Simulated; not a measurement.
Po3+, 81 electrons, occupied as [Xe] 4f14 5d9.5 6s2 6p1.5 (fractional occupations, a model configuration). Method: scalar-relativistic Kohn-Sham, r2SCAN, spin-polarised, spherical densities, finite nucleus; open shells are filled with parallel spins first (spin-orbit coupling, left out, can overturn this in heavy ions); meta-GGA in the generalised Kohn-Sham scheme; Fermi nuclear charge, rms radius 5.5628 fm; computed with a radial shooting solver on a logarithmic mesh with Libxc functionals.

X-ray form factor f0, the Fourier transform of the density (f0(0) = 81):

sin(theta)/lambda (1/angstrom)  f0 (electrons)
0.05                                    80.175
0.1                                     77.890
0.15                                    74.602
0.2                                     70.819
0.25                                    66.929
0.3                                     63.153
0.4                                     56.264
0.5                                     50.341
0.6                                     45.316
0.8                                     37.391
1                                       31.291
1.25                                    25.260
1.5                                     20.775
2                                       15.628

Timing: the calculation behind this needed 0.25 s of wall time on one thread (processor not recorded).
